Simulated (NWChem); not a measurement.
```tsv
	SMILES	formula	geometry optimised at
A	F[SeH]	HSeF	B3LYP/6-31G* (spherical d)
B	[Si](Cl)N	SiNH2Cl, singlet	PBE0/def2-SVP
C	CCCCC#N	C5H9N	PBE0/def2-SVP
D	[Cl][GeH]	GeHCl, singlet	PBE0-D3(BJ)/def2-TZVP
```

### Question
Rank by dipole moment, lowest first, as NWChem gives it at B3LYP/STO-3G. Flexible species stand in one conformer each, which need not be the lowest.

### Answer
A (0.96 D), D (2.14 D), C (3.26 D), B (3.72 D)
